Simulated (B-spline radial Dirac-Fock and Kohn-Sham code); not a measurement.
## The Sm-like isoelectronic sequence (62 electrons), Z = 87 to 103

Method: Dirac-Fock (average of configuration) total-energy differences with a finite nucleus, the Breit interaction including its frequency dependence, and self-energy and vacuum-polarisation corrections. Computed with a B-spline atomic structure program. Binding energies in eV, tabulated ground configurations ([Kr] 4d10 4f14 5s2 throughout). No correlation.

```tsv
ion	2p1/2	2p3/2	3d5/2	4p1/2	outermost level	NIST ionisation energy
Fr²⁵⁺	18577.9	15700.3	3654.0	1641.6	789.1 (5s)	810 ± 40
Ra²⁶⁺	19197.8	16155.8	3799.9	1729.4	838.4 (5s)	860 ± 40
Ac²⁷⁺	19833.2	16618.5	3948.9	1819.8	889.1 (5s)	920 ± 50
Th²⁸⁺	20484.3	17088.6	4100.9	1912.7	941.3 (5s)	970 ± 50
Pa²⁹⁺	21151.9	17565.9	4255.9	2008.4	995.1 (5s)	1020 ± 50
U³⁰⁺	21836.0	18050.7	4414.0	2106.7	1050.4 (5s)	1070 ± 50
Np³¹⁺	22537.4	18542.6	4575.0	2207.7	1107.2 (5s)	1130 ± 60
Pu³²⁺	23256.3	19042.0	4739.1	2311.5	1165.6 (5s)	1180 ± 60
Am³³⁺	23993.5	19548.7	4906.2	2418.1	1225.5 (5s)	1240 ± 60
Cm³⁴⁺	?	?	?	?	?	?
Bk³⁵⁺	25524.7	20584.0	5249.4	2640.0	1350.3 (5s)	1360 ± 70
Cf³⁶⁺	26319.8	21112.7	5425.5	2755.3	1415.1 (5s)	1420 ± 70
Es³⁷⁺	27135.5	21648.8	5604.6	2873.7	1481.6 (5s)	1480 ± 70
Fm³⁸⁺	27972.4	22192.3	5786.7	2995.1	1549.8 (5s)	1550 ± 80
Md³⁹⁺	28831.4	22743.1	5971.7	3119.7	1619.7 (5s)	1620 ± 80
No⁴⁰⁺	29713.2	23301.4	6159.7	3247.5	1691.4 (5s)	1680 ± 80
Lr⁴¹⁺	30618.5	23867.1	6350.7	3378.6	1764.8 (5s)	1760 ± 90
```

Problem. Fill in the row of Cm³⁴⁺.

Solution. 2p1/2 24749.5, 2p3/2 20062.6, 3d5/2 5076.3, 4p1/2 2527.6, outermost 1287.1 (5s), NIST 1300 ± 60 eV.

NIST's values are for the lowest levels; a dash marks a value that is missing or belongs to another shell. Their kind here: theoretical.
